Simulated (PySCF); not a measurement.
33S chemical shifts

In vacuum, no relativistic terms, single conformer, fast rotation and ring inversion assumed for equivalent nuclei. GIAO PBE0/pcSseg-1 shieldings; GFN2-xTB structure; PySCF 2.14.

Shieldings were converted by a linear fit to measured shifts: 33S: δ = 158.28 − 0.937σ (rms 33.3 ppm, 20 shifts vs sulfate, solution or neat liquid). Occasional misses reach two or three times the rms, and more in compound classes unlike the fitted ones.

**Question.** Give the 33S shifts of `C=CSC[S@@](C)=O`, `CCS(=O)(=O)OC`, `CC(C)S(=O)(=O)O`.

**Answer.** 
| compound | environment | δ (ppm) |
| --- | --- | --- |
| [CH2:1]=[CH:2][S:3][CH2:4][S@@:5]([CH3:6])=[O:7] | S5: sulfoxide sulfur | -2 |
| [CH2:1]=[CH:2][S:3][CH2:4][S@@:5]([CH3:6])=[O:7] | S3: sulfide sulfur | -294 |
| CCS(=O)(=O)OC | sulfonyl sulfur | -9 |
| CC(C)S(=O)(=O)O | sulfonyl sulfur | 3 |

**Question.** Match the shifts 236, 17, -42, -239 ppm to `C=C(C)[C@@H]1C=CS(=O)(=O)C1`, `C=C[C@H]1CC=CS(=O)(=O)C1`, `O=S(F)F`, `CSc1cc([SiH3])ccp1`.

**Answer.** 236: O=S(F)F (sulfur bonded to 2 F, O); 17: C=C(C)[C@@H]1C=CS(=O)(=O)C1 (sulfone sulfur); -42: C=C[C@H]1CC=CS(=O)(=O)C1 (sulfone sulfur); -239: CSc1cc([SiH3])ccp1 (sulfide sulfur).

Run times: 7 timed runs behind this (PBE0/pcSseg-1 NMR shielding; inputs of 4 to 20 atoms) took 2.4 s to 2.5 min of wall time each (median 45 s), on one thread of Intel Xeon at 2.5 GHz (where recorded). Some hosts were shared with other jobs, which can slow a run.
